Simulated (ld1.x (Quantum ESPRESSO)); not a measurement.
Pseudopotential generation for Rn (Z = 86): ultrasoft, PW91, scalar-relativistic.

ld1.x (Quantum ESPRESSO) 7.5 input, shortened:

```
&input
   title='Rn', zed=86., rel=1, dft='PW91', iswitch=3,
   config='[Xe] 4f14 5d10 6s2 6p5'
 /
 &inputp
   pseudotype=3, tm=.true., lloc=-2, rcloc=1.20,
   nlcc=.true., new_core_ps=.true., rcore=1.10
 /
6
5S  1  0   2.00   0.00  1.20  1.55  0.0
6S  2  0   2.00   0.00  1.20  1.55  0.0
5P  2  1   6.00   0.00  1.10  1.30  0.0
6P  3  1   5.00   0.00  1.10  1.30  0.0
5D  3  2  10.00   0.00  1.45  1.85  0.0
5D  3  2   0.00  -3.50  1.45  1.85  0.0
 &test
   configts(1)='5s2 5p6 5d10 6s2 6p5'
 /
```

Q: Is the overlap operator S = 1 + Σ q|β⟩⟨β| positive definite (Bessel basis up to 400 Ry)?

A: No: its lowest eigenvalue is -0.346, in the p channel, so the generalised eigenproblem breaks down once the basis is large enough.

Its largest configuration-test error is +4064 meV (5s2 5p6 5d10 6s2 6p3), which is poor. Test run stopped at test 4 of 7 (negative rho).

A Bessel basis up to 400 Ry misses an occupied level by 3.46 Ry, so cutoffs and ghosts were not judged. Its overlap operator is not positive definite in a basis up to 400 Ry (lowest eigenvalue p -0.35), so the file is unfit for use: the generalised eigenproblem breaks down once the basis is large enough, and its test numbers describe a broken file. The potential misses its own reference levels by up to 9.1 eV, so it is not fit for use.

Cost: the run behind this took 9.9 s on one thread (processor not recorded).
